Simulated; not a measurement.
Reaction (ligand exchange at the Si–N bond): `N[Si]1(O)C[SiH2]1` + H₂S → `O[Si]1(S)C[SiH2]1` + NH₃

Isolated molecules relaxed with PBE0-D4/def2-TZVP; ΔE leaves out vibrations. CCSD(T)/CBS adds triple-zeta CCSD(T) − MP2 to the extrapolated MP2 energy (def2 sets, frozen cores). This one scheme is used for every species. Functionals use def2-TZVPP. Each species was taken in one conformer, which may not be the lowest.

```
            species  ωB97X-V energy (Eh)
`N[Si]1(O)C[SiH2]1`           -751.27245
                H₂S           -399.34253
`O[Si]1(S)C[SiH2]1`          -1094.05582
                NH₃            -56.56247
```

**Question.** Work out ΔE.

**Answer.** ΔE = (-1094.05582) + (-56.56247) − (-751.27245) − (-399.34253) = -0.00331 Eh = -2.1 kcal/mol. CCSD(T)/CBS gives -2.5 kcal/mol.

Largest T1 diagnostic among the species: 0.013.

The D4 term adds −0.8 kcal/mol with B3LYP and −0.4 kcal/mol with PBE0; it sums over pairs of atoms, weighted by their polarisabilities, and B3LYP, whose exchange is more repulsive, gets the larger term. In def2-TZVPP, CCSD(T) changes the Hartree–Fock value by −2.2 kcal/mol (the triples alone add −0.7 kcal/mol) and MP2 changes it by −3.2 kcal/mol.

B3LYP here is the variant with VWN-RPA as its local correlation; programs differ in this.

Wall-clock times of runs on species here (3 to 12 atoms): PBE0-D4/def2-TZVPP single point (4 runs), 0.25 to 3.8 s each; CCSD(T)/def2-TZVPP single point (4 runs), 0.3 s to 3 min each. They ran on 2 to 4 threads of various AMD EPYC, Arm Neoverse and Intel Xeon processors (where recorded). Some hosts were shared with other jobs. The program was a development build.
